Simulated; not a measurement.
Reactions of `B[O][AlH][CH3]`.

Isolated molecules relaxed with PBE0-D4/def2-TZVP; ΔE leaves out vibrations. CCSD(T)/CBS adds triple-zeta CCSD(T) − MP2 to the extrapolated MP2 energy (def2 sets, frozen cores). This one scheme is used for every species. DFT in def2-TZVPP. B3LYP here is the variant with VWN-RPA as its local correlation; programs differ in this. def2 core potentials past Kr. For Ga, Ge, Te outer-core shells are correlated without core-valence functions, which leaves a few kJ/mol of doubt a bond. Scalar relativity is left out up to krypton. One conformer a species, not always the lowest.

```
                                                                 reaction  ωB97M-V (eV)  B3LYP-D4 (eV)  PBE-D4 (eV)
      `B[O][AlH][CH3]` + `[NH2][GaH2]` → `B[NH][GaH2]` + `[CH3][AlH][OH]`          0.09           0.13         0.07
   `B[O][AlH][CH3]` + `C=CCN[SiH3]` → `BN([SiH3])CC=C` + `[CH3][AlH][OH]`         -0.03           0.01        -0.07
 `B[O][AlH][CH3]` + `O[SiH2][GeH3]` → `BO[SiH2][GeH3]` + `[CH3][AlH][OH]`          0.02           0.03         0.02
              `B[O][AlH][CH3]` + `[SiH3]S` → `[CH3][AlH][S][SiH3]` + `BO`          0.14           0.19         0.04
         `B[O][AlH][CH3]` + `[SiH3][TeH]` → `[CH3][AlH][Te][SiH3]` + `BO`          0.15           0.19         0.01
                 `B[O][AlH][CH3]` + `CNCN` → `BN(C)CN` + `[CH3][AlH][OH]`         -0.14          -0.11        -0.22
             `B[O][AlH][CH3]` + fluoromethane → `[CH3][AlH][CH2]F` + `BO`          1.71           1.77         1.60
                `B[O][AlH][CH3]` + silanol → `[CH3][AlH][O][SiH3]` + `BO`         -0.25          -0.24        -0.23
               `B[O][AlH][CH3]` + `N=CCl` → `B/N=C\Cl` + `[CH3][AlH][OH]`          0.24           0.16         0.04
`B[O][AlH][CH3]` + `[BH2][AlH][OH]` → `B[O][AlH][BH2]` + `[CH3][AlH][OH]`          0.00           0.00         0.00
```

Give the CCSD(T)/CBS values in the same order. (Best estimate.)

The calculation gave: 0.09, -0.07, 0.01, 0.12, 0.08, -0.17, 1.75, -0.25, 0.25, 0.01 eV.

Largest T1 diagnostic: 0.014, for `B/N=C\Cl`.

Wall times of runs on species here (5 to 16 atoms): PBE-D4/def2-TZVPP single point (23 runs), 0.4 to 4.6 s each; PBE0-D4/def2-TZVPP single point (23 runs), 0.45 to 7 s each; B97M-V/def2-TZVPP single point (19 runs), 1 to 17 s each; wB97M-V/def2-TZVPP single point (23 runs), 1.4 to 21 s each; CCSD(T)/def2-TZVPP single point (23 runs), 1.5 s to 8.4 min each; PBE0-D4/def2-TZVP vibrational analysis (19 runs), 7.5 s to 4.2 min each. They ran on 2 to 4 threads of various AMD EPYC, Arm Neoverse and Intel Xeon processors (where recorded). Some hosts were shared with other jobs. The program was a development build.
